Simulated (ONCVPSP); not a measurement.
Configuration tests for tungsten (ONCV)

```json
{"Element": "tungsten (W)", "Generator": "ONCVPSP 4.0.1", "Type": "optimised norm-conserving Vanderbilt (ONCV)", "Functional": "LDA (Perdew-Wang 92)", "Relativity": "fully relativistic", "Frozen core": "[Kr] 4d10 4f14", "Valence charge": "14", "Reference configuration": "5s2 5p6 5d4 6s2", "Partial waves": "5s+6s: rc 2.05 bohr, ncon 3, nbas 7, qcut 5.9 1/bohr, 2 projectors; 5p: rc 1.95 bohr, ncon 5, nbas 9, qcut 7.1 1/bohr, 2 projectors, debl 1.4 Ha; 5d: rc 2.25 bohr, ncon 4, nbas 8, qcut 6.8 1/bohr, 2 projectors, debl 0.3 Ha", "Local potential": "polynomial inside 1.55 bohr (lpopt 3, dvloc0 -1 Ha)", "Core correction": "Teter function, fcfact 3.5, rcfact 1.5"}
```

Open shells are filled in proportion to 2j + 1.

In the p channel the program set the typed energies aside and used -1.493, 0.250 Ha (j = l + 1/2; the other j can differ).

Energies are relative to the spin-unpolarised reference configuration 5s2 5p6 5d4 6s2; without spin polarisation the order of configurations can differ from experiment. Not all tests gave a result: 1 of 4 tests not solved or not reliable.

| valence configuration | charge | ΔE all-electron (eV) | error AE − PS (meV) |
| --- | --- | --- | --- |
| 5s2 5p6 5d4 6s1 | +1 | 9.128 | -1.5 |
| 5s2 5p6 5d4 6s0 | +2 | 25.147 | -9.4 |
| 5s2 5p6 5d3 6s0 | +3 | 50.843 | -11 |

Timing: the ONCVPSP run behind this took 6 s (wall time) on one thread (processor not recorded).
